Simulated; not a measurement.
Q: These are the eigenvalues of the occupied orbitals of an atom or ion with whole-number occupations (hartree). Method: Dirac Kohn-Sham, PBE, spin-unpolarised, spherical densities, point nucleus; computed with a radial shooting solver on a logarithmic mesh with Libxc functionals.

orbital  eigenvalue
1s1/2     -3928.168
2s1/2     -724.3553
2p1/2     -697.5432
2p3/2     -578.0552
3s1/2     -180.5777
3p1/2     -168.4427
3p3/2     -141.1572
3d3/2     -121.7781
3d5/2     -116.1525
4s1/2     -44.85239
4p1/2     -39.44968
4p3/2     -32.46052
4d3/2     -23.80770
4d5/2     -22.51281
4f5/2     -11.17535
4f7/2     -10.84923
5s1/2      -9.60578
5p1/2      -7.57569
5p3/2      -6.00878
5d3/2      -3.05734
5d5/2      -2.83063
6s1/2      -1.47759
6p1/2      -0.91660
6p3/2      -0.67073
7s1/2      -0.14323
6d3/2      -0.08838

Which element is it, and in what charge state? The configuration may be excited. Open shells, if any, fill j = l - 1/2 first.

A: Z = 89, actinium, charge 0: Ac in [Rn] 6d1 7s2. The list shows which subshells hold electrons but not how many an open one holds; the 1s level, -3928.2 hartree, gives Z - s = 88.6 by -(Z - s)^2/2, which with screening and relativity narrows Z to a few neighbours, and the depths of the outer levels then fix element, charge and occupations together.

Timing: the run behind this needed 0.21 s on one thread (processor not recorded).
